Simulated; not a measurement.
Reactions of C5H10O2, SMILES `CCCC(=O)OC`.

Computed with an electronic-structure code on PBE0-D4/def2-TZVP structures; ΔE is electronic, products minus reactants. CBS: MP2 limit from def2 TZ/QZ plus the TZ coupled-cluster correction, frozen cores. This one scheme is used for every species. Functionals use def2-TZVPP. Triplets are unrestricted, without spin–orbit coupling. Elements past krypton have def2 core potentials. For Ge, In, Se, Sn outer-core shells are correlated without core-valence functions, which leaves a few kJ/mol of doubt a bond. Scalar relativity is left out up to krypton. Each species was taken in one conformer, which may not be the lowest.

```json
{"reaction": "`CCCC(=O)OC` + `[NH2][Ge][SH]` → `C[S][Ge][NH2]` + `CCC(=O)OC`", "ωB97M-V (eV)": "0.17", "r2SCAN-D4 (eV)": "0.14"}
{"reaction": "`CCCC(=O)OC` → `[CH2]` (triplet) + `CCCC(=O)O`", "ωB97M-V (eV)": "4.12", "r2SCAN-D4 (eV)": "3.88"}
{"reaction": "`CCCC(=O)OC` → `CCC(=O)OC` + `[CH2]` (triplet)", "ωB97M-V (eV)": "4.53", "r2SCAN-D4 (eV)": "4.26"}
{"reaction": "`CCCC(=O)OC` + `C#N` → `COC(=O)CC#N` + `CC`", "ωB97M-V (eV)": "-0.14", "r2SCAN-D4 (eV)": "-0.22"}
{"reaction": "`CCCC(=O)OC` + `[OH][In]([SH])[SH]` → `C[O][In]([SH])[SH]` + `CCCC(=O)O`", "ωB97M-V (eV)": "0.21", "r2SCAN-D4 (eV)": "0.21"}
{"reaction": "`CCCC(=O)OC` + `C#CNC` → `CC#CNC` + `CCCC(=O)O`", "ωB97M-V (eV)": "-0.57", "r2SCAN-D4 (eV)": "-0.59"}
{"reaction": "`CCCC(=O)OC` + H₂O → `COC(=O)CCO` + CH₄", "ωB97M-V (eV)": "0.23", "r2SCAN-D4 (eV)": "0.20"}
{"reaction": "`CCCC(=O)OC` + `[Cl][SnH2][SeH]` → `C[Se][SnH2][Cl]` + `CCC(=O)OC`", "ωB97M-V (eV)": "0.06", "r2SCAN-D4 (eV)": "0.05"}
```

Give the CCSD(T)/CBS values in the same order. (An estimate is asked.)

The program gave: 0.15, 4.09, 4.51, -0.09, 0.21, -0.57, 0.32, 0.04 eV.

Largest T1 diagnostic: 0.015, for `C[O][In]([SH])[SH]`.

Wall times of runs on species here (3 to 17 atoms): PBE0-D4/def2-TZVPP single point (18 runs), 0.2 to 11 s each on 2 to 4 threads, plus one NVIDIA H100 GPU for 4 of the runs; PBE0-D4/def2-TZVP vibrational analysis (13 runs), 0.8 s to 3.9 min each on 2 to 4 threads, plus one NVIDIA H100 GPU for 2 of the runs. They ran on various AMD EPYC and Arm Neoverse processors (where recorded). Some hosts and some GPUs were shared, and the program was a development build.
